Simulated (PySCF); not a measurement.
# Substituent effects on chemical shifts

Parent skeleton `[CH3:1][SiH2:2][SiH2:3][C:4]([F:5])([F:6])[F:7]`; one hydrogen on atom 3 is replaced by X. Hydrogens on one atom are averaged.

[PySCF: PBE0/pcSseg-1 with gauge-including orbitals; GFN2-xTB structure; rapidly exchanging positions averaged; no solvent; no relativistic terms; one computed conformer]

δ = σ(ref) − σ, references computed at the same level: 13C (186.93 ppm), 29Si (349.16 ppm), 1H (31.72 ppm) against TMS; 19F (170.95 ppm) against CFCl3.

Parent (X = H): C1 -9.6, Si2 -80.9, Si3 -69.9, C4 142.5, F5/F6/F7 -62.6, H(C1) 0.45, H(Si2) 4.10, H(Si3) 4.08 ppm. Effects are Δδ = δ(X) − δ(H), positive for deshielding.

(1) Give Δδ (ppm) for X = iPr, nPr, CH2SiH3, NH2, SCH3, PH2, OCHO.

(2) Which position responds most, and to which substituents?

## Answers

(1) 
```tsv
X	SMILES	C1	Si2	Si3	C4	F5/F6/F7	H(C1)	H(Si2)	H(Si3)
iPr	C[SiH2][Si@H](C(C)C)C(F)(F)F	-0.8	-3.3	+45.8	-0.4	-3.9	-0.05	-0.10	+0.05
nPr	CCC[Si@@H]([SiH2]C)C(F)(F)F	-0.2	+0.7	+37.4	+0.5	-5.1	-0.09	-0.08	+0.23
CH2SiH3	C[SiH2][Si@H](C[SiH3])C(F)(F)F	-0.6	-1.8	+35.6	-0.1	-5.5	-0.09	-0.01	+0.58
NH2	C[SiH2][Si@H](N)C(F)(F)F	-1.1	-3.5	+39.6	-1.3	-13.3	+0.00	-0.18	+1.20
SCH3	C[SiH2][Si@@H](SC)C(F)(F)F	+0.3	+4.2	+50.1	-1.3	-4.2	-0.11	+0.02	+1.03
PH2	C[SiH2][Si@@H](P)C(F)(F)F	-0.9	+10.4	+25.6	-0.3	-3.8	-0.23	+0.14	+0.43
OCHO	C[SiH2][Si@@H](OC=O)C(F)(F)F	-0.7	+6.0	+59.5	-3.3	-12.2	+0.09	+0.10	+1.14
```

(2) Si3: from +25.6 ppm with PH2 to +59.5 ppm with OCHO.

Unscaled 19F shifts against computed CFCl3 carry errors that often reach 10 to 50 ppm.

Timing: 8 timed runs behind this (PBE0/pcSseg-1 NMR shielding; inputs of 14 to 23 atoms) took 45 s to 2.8 min of wall time each (median 1.9 min), on one thread of various Arm Neoverse and Intel Xeon processors. The hosts were shared, so the times are rough.
